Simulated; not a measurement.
A relaxation, step by step

C2H9NSi, singlet, PBE0-D4/def2-TZVP. Settings:

```yaml
hamiltonian: {xc: pbe0, dispersion: d4}
relax: {f_tol: 0.005, max_steps: 200}
```

Start, a step off a saddle point along its unstable mode:

```json
{"atom": "Si1", "x (Å)": "-0.6204", "y (Å)": "0.3011", "z (Å)": "1.0872"}
{"atom": "N2", "x (Å)": "0.8531", "y (Å)": "0.1406", "z (Å)": "-0.2663"}
{"atom": "C3", "x (Å)": "1.7619", "y (Å)": "-1.0053", "z (Å)": "-0.1623"}
{"atom": "H4", "x (Å)": "1.0329", "y (Å)": "0.8293", "z (Å)": "0.4425"}
{"atom": "H5", "x (Å)": "-0.9492", "y (Å)": "-1.1664", "z (Å)": "1.2662"}
{"atom": "C6", "x (Å)": "-1.9577", "y (Å)": "0.9848", "z (Å)": "-0.0529"}
{"atom": "H7", "x (Å)": "0.6528", "y (Å)": "0.3726", "z (Å)": "-1.2538"}
{"atom": "H8", "x (Å)": "1.2987", "y (Å)": "-1.9488", "z (Å)": "-0.4686"}
{"atom": "H9", "x (Å)": "2.6748", "y (Å)": "-0.8556", "z (Å)": "-0.7445"}
{"atom": "H10", "x (Å)": "2.0224", "y (Å)": "-1.0958", "z (Å)": "0.8890"}
{"atom": "H11", "x (Å)": "-1.6839", "y (Å)": "1.9697", "z (Å)": "-0.4521"}
{"atom": "H12", "x (Å)": "-2.8330", "y (Å)": "1.1455", "z (Å)": "0.5893"}
{"atom": "H13", "x (Å)": "-2.2522", "y (Å)": "0.3285", "z (Å)": "-0.8738"}
```

| step | energy less the last (meV) | largest force component (eV/Å) |
| --- | --- | --- |
| 1 | 825.2 | 2.083 |
| 2 | 439.5 | 1.463 |
| 3 | 218.6 | 1.439 |
| 4 | 118.3 | 1.619 |
| 5 | 45.4 | 0.334 |
| 6 (rejected trial) | 123.8 | 0.842 |
| 7 | 16.4 | 0.076 |
| 8 | 12.1 | 0.126 |
| 9 | 7.5 | 0.122 |
| 10 | 4.8 | 0.115 |
| 11 | 2.4 | 0.078 |
| 12 | 1.1 | 0.059 |
| 13 | 0.6 | 0.073 |
| 14 | 0.3 | 0.045 |
| 15 | 0.0 | 0.014 |
| 16 | 0.0 | 0.010 |
| 17 | 0.0 | 0.004 |

Step 13, positions (Å) and forces (eV/Å):

```tsv
atom	x	y	z	Fx	Fy	Fz
Si1	-0.691	0.037	1.159	-0.028	-0.043	-0.073
N2	0.747	0.040	-0.252	0.061	-0.016	0.014
C3	1.806	-0.945	0.008	-0.031	0.000	0.019
H4	1.140	0.976	-0.276	0.002	0.001	-0.005
H5	-1.114	-1.338	0.625	-0.003	0.003	0.042
C6	-1.887	1.072	0.054	0.004	0.013	0.017
H7	0.320	-0.125	-1.160	-0.002	0.006	0.011
H8	1.362	-1.941	-0.016	0.019	0.038	0.002
H9	2.612	-0.883	-0.726	-0.012	-0.004	0.011
H10	2.198	-0.771	1.011	-0.007	-0.005	-0.041
H11	-1.629	2.136	0.067	-0.009	0.002	-0.004
H12	-2.887	0.995	0.494	-0.001	0.005	0.004
H13	-1.977	0.747	-0.989	0.007	0.000	0.003
```

Last step (17):

```json
{"atom": "Si1", "x (Å)": "-0.6961", "y (Å)": "0.0290", "z (Å)": "1.1528"}
{"atom": "N2", "x (Å)": "0.7490", "y (Å)": "0.0389", "z (Å)": "-0.2518"}
{"atom": "C3", "x (Å)": "1.8077", "y (Å)": "-0.9443", "z (Å)": "0.0088"}
{"atom": "H4", "x (Å)": "1.1390", "y (Å)": "0.9761", "z (Å)": "-0.2719"}
{"atom": "H5", "x (Å)": "-1.1215", "y (Å)": "-1.3459", "z (Å)": "0.6242"}
{"atom": "C6", "x (Å)": "-1.8875", "y (Å)": "1.0729", "z (Å)": "0.0535"}
{"atom": "H7", "x (Å)": "0.3237", "y (Å)": "-0.1227", "z (Å)": "-1.1604"}
{"atom": "H8", "x (Å)": "1.3629", "y (Å)": "-1.9385", "z (Å)": "-0.0007"}
{"atom": "H9", "x (Å)": "2.6073", "y (Å)": "-0.8914", "z (Å)": "-0.7328"}
{"atom": "H10", "x (Å)": "2.2104", "y (Å)": "-0.7604", "z (Å)": "1.0045"}
{"atom": "H11", "x (Å)": "-1.6285", "y (Å)": "2.1364", "z (Å)": "0.0721"}
{"atom": "H12", "x (Å)": "-2.8880", "y (Å)": "0.9958", "z (Å)": "0.4932"}
{"atom": "H13", "x (Å)": "-1.9782", "y (Å)": "0.7543", "z (Å)": "-0.9916"}
```

The run took about 44 s on 4 CPU threads of an Arm Neoverse V2 (shared host).
